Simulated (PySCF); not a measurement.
**Telling isomers of C5H11OP apart by NMR**

- PBE0/pcSseg-1 with gauge-including orbitals
- GFN2-xTB geometry
- run in PySCF 2.14
- non-relativistic, no solvent model, single conformer, fast rotation and ring inversion assumed for equivalent nuclei

Shifts are taken against calculated references (same method and geometry level): $^{1}$H (σref 31.72) and $^{13}$C (σref 186.93) vs TMS. Splittings of carbon signals by F and P are missing where no couplings were computed. Where no couplings were computed, multiplicities follow the n + 1 count of equivalent neighbours, and m marks all less simple cases (inequivalent or close neighbours, rings, F or P nearby). Shifts are as computed. Against solution values, carbons near 30 ppm lie about +3 ppm off and those near 130 ppm about +5 ppm. Of 1211 compounds with measured shifts, 218 miss one by over three times the rms of a fit or turn the order of signals round; such compounds aren't used in these exercises.

(1) Tabulate the signals of `CC(=O)CP(C)C`, `O=[PH]1CCCCC1`, `CC(C)P1(=O)CC1`, `C=C(C)P(C)(C)=O` and their relative energies.

(2) What is the quickest way to tell O=[PH]1CCCCC1 from CC(C)P1(=O)CC1?

(3) What is the quickest way to tell O=[PH]1CCCCC1 from C=C(C)P(C)(C)=O?

(4) What is the quickest way to tell CC(=O)CP(C)C from CC(C)P1(=O)CC1?

Answers

(1) 
| SMILES | carbon types | δC | δH | E rel. (kcal/mol) |
| --- | --- | --- | --- | --- |
| CC(=O)CP(C)C | 1×C 1×CH2 3×CH3 | 209.4, 54.9, 31.9, 18.4 | 2.46 (m, 2H), 2.29 (s, 3H), 1.04 (m, 6H) | 14.8 |
| O=[PH]1CCCCC1 | 5×CH2 | 34.3, 30.9, 26.1 | 7.13 (m, 1H), 2.15 (m, 2H), 1.98 (m, 2H), 1.66 (m, 1H), 1.64 (m, 2H), 1.19 (m, 2H), 0.97 (m, 1H) | 0.0 |
| CC(C)P1(=O)CC1 | 1×CH 2×CH2 2×CH3 | 34.0, 18.1, 8.2 | 2.46 (m, 1H), 1.53 (m, 2H), 1.16 (m, 6H), 0.96 (m, 2H) | 28.8 |
| C=C(C)P(C)(C)=O | 1×C 1×CH2 3×CH3 | 151.1, 136.8, 21.6, 19.1 | 6.48 (m, 1H), 6.22 (m, 1H), 1.85 (m, 3H), 1.31 (m, 6H) | 10.5 |

Energies are electronic energies at PBE0/pcSseg-1 on these geometries, without zero-point or thermal terms, each for the one conformer computed, which needn't be the lowest.

(2) Both give the same number of carbon signals, but DEPT or the intensities differ. The first has an sp3 CH2 bonded to P at 34.3 ppm, the second an sp3 CH bonded to P at 34.0 ppm. In the proton spectra the most deshielded non-exchanging signals are 7.13 (m, 1H) and 2.46 (m, 1H).

(3) Count the carbon signals: 3 against 4. The first has an sp3 CH2 bonded to P at 34.3 ppm, the second a fully substituted alkene carbon (C) at 151.1 ppm. In the proton spectra the most deshielded non-exchanging signals are 7.13 (m, 1H) and 6.48 (m, 1H).

(4) Count the carbon signals: 4 against 3. The first has a ketone carbonyl carbon (C) at 209.4 ppm, the second an sp3 CH bonded to P at 34.0 ppm.

Timing: 4 timed runs behind this (PBE0/pcSseg-1 NMR shielding; inputs of 18 atoms) needed 24 s to 1.9 min of wall time each, on one thread of Arm Neoverse V1 or Intel Xeon Platinum 8488C (where recorded). Some hosts were shared with other jobs, which can slow a run.
